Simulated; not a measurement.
## A ladder of methods for CH8BNSi (SMILES BN(C)[SiH3])

CH8BNSi: 12 atoms, total charge 0, spin state singlet. SMILES: `BN(C)[SiH3]`. The coordinates come from a PBE0-D4/def2-TZVP relaxation.

```
atom    x (Å)    y (Å)    z (Å)
   B   0.8898   0.8336   1.1042
   N   0.0708   0.1363   0.2150
   C  -1.3626  -0.0095   0.4406
  Si   0.6929  -0.6178  -1.2373
   H   2.0610   0.9241   0.8727
   H   0.4048   1.3288   2.0834
   H  -1.6434   0.4944   1.3654
   H  -1.9380   0.4280  -0.3816
   H  -1.6441  -1.0645   0.5209
   H   0.3976  -2.0761  -1.2005
   H   2.1502  -0.3832  -1.3249
   H  -0.0022  -0.0492  -2.4241
```

Quantity: the energy change with the C3–H8 bond stretched from 1.095 to 1.642 Å, in eV. The values are calculated.

```
                                              level                    kind  program  value (eV)  less CCSD(T)/6-31G*
     BLYP/6-31G* (spherical functions) (restricted)                     GGA  unnamed        1.75                -0.11
    B3LYP/6-31G* (spherical functions) (restricted)           global hybrid  unnamed        1.92                +0.06
  r2SCAN0/6-31G* (spherical functions) (restricted)         hybrid meta-GGA  unnamed        2.04                +0.18
CAM-B3LYP/6-31G* (spherical functions) (restricted)  range-separated hybrid  unnamed        2.01                +0.15
  wB97M-V/6-31G* (spherical functions) (restricted)  range-separated hybrid  unnamed        2.00                +0.14
  RPA@PBE/6-31G* (spherical functions) (restricted)                     RPA  unnamed        1.84                -0.02
      MP2/6-31G* (spherical functions) (restricted)     perturbation theory  unnamed        2.04                +0.18
  CCSD(T)/6-31G* (spherical functions) (restricted)   coupled cluster or CI  unnamed        1.86                 0.00
```

CCSD(T)/6-31G* (spherical functions) (restricted) is the highest level here, not the true value. The first shape isn't each level's own minimum. The values span 1.75 to 2.04 eV.

Cost: 16 timed runs behind this (inputs of 12 atoms) took 2.5 to 88 s of wall time each (median 10 s), on one thread of Arm Neoverse V1. Launch command of the longest: `dft run input.yaml --threads 1 --pin off --max-ram 3480MiB --events-out events.jsonl --progress --plain --runs-dir runs`. The hosts were shared, and the program was a development build.
